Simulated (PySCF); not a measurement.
# Correlation energy of Bi (bismuth, neutral)

[Xe] 4f14 5d10 6s1 6p3 7s1, high-spin 6S determinant (an excited configuration). Calculation: PySCF 2.14, in aug-cc-pVQZ-DK3; the spin-free X2C one-electron Hamiltonian (Gaussian nucleus). Frozen: [Xe] 4f14 5d10; 5 electrons correlated.

```json
{"level": "CCSD", "correlation energy (mhartree)": "-28.95"}
{"level": "(T)", "correlation energy (mhartree)": "-0.67"}
{"level": "CCSD(T)", "correlation energy (mhartree)": "-29.62"}
```

Diagnostics: T1 = 0.010, D1 = 0.0308, largest double amplitude 0.023.

Question: Is a single reference adequate?

Answer: Yes, within this model without spin-orbit coupling: T1 lies below 0.03 and no double amplitude reaches 0.07.

Spin-orbit coupling is strong in this species, so the high-spin LS determinant is a model state.
